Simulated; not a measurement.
Reactions of `CCCCC(=O)CC`.

Computed with an electronic-structure code on PBE0-D4/def2-TZVP structures; ΔE is electronic, products minus reactants. CBS: MP2 limit from def2 TZ/QZ plus the TZ coupled-cluster correction, frozen cores. This one scheme is used for every species. Triplets are unrestricted, without spin–orbit coupling. For Mg outer-core shells are correlated without core-valence functions, which leaves a few kJ/mol of doubt a bond. Each species was taken in one conformer, which may not be the lowest.

| reaction | CCSD/CBS(def2) (kJ/mol) | CCSD(T)/CBS(def2) (kJ/mol) |
| --- | --- | --- |
| `CCCCC(=O)CC` + `CCC` → `CCCCC(=O)CCCC` + CH₄ | -15 | -16 |
| `CCCCC(=O)CC` + `B1CN1` → `CCN1BC1` + `CCCCC=O` | 31 | 31 |
| `CCCCC(=O)CC` + `CC` → `CCCC(=O)CC` + `CCC` | -3 | -2 |
| `CCCCC(=O)CC` → `CCCC(=O)CC` + `[CH2]` (triplet) | 422 | 434 |
| `CCCCC(=O)CC` + `C[O][Mg][CH3]` → `C[CH2][Mg][O]C` + `CCCC(=O)CC` | 22 | 22 |
| `CCCCC(=O)CC` + `CCCO` → `CCCCC(=O)OCCC` + `CC` | -60 | -62 |
| `CCCCC(=O)CC` + `CNC` → `CCC(=O)N(C)C` + `CCCC` | -57 | -60 |
| `CCCCC(=O)CC` + `CCS` → `CCCCSCC` + `CCC=O` | 31 | 29 |
| `CCCCC(=O)CC` + `OCF` → `CCCOCF` + `CCC(C)=O` | 23 | 25 |

Largest T1 diagnostic: 0.013, for `B1CN1`.

Wall-clock times of runs on species here: PBE0-D4/def2-TZVP vibrational analysis (15 runs), 1.7 s to 4.2 min each. They ran on 2 to 4 threads of various AMD EPYC, Arm Neoverse and Intel Xeon processors (where recorded). Some shared hosts; development build.
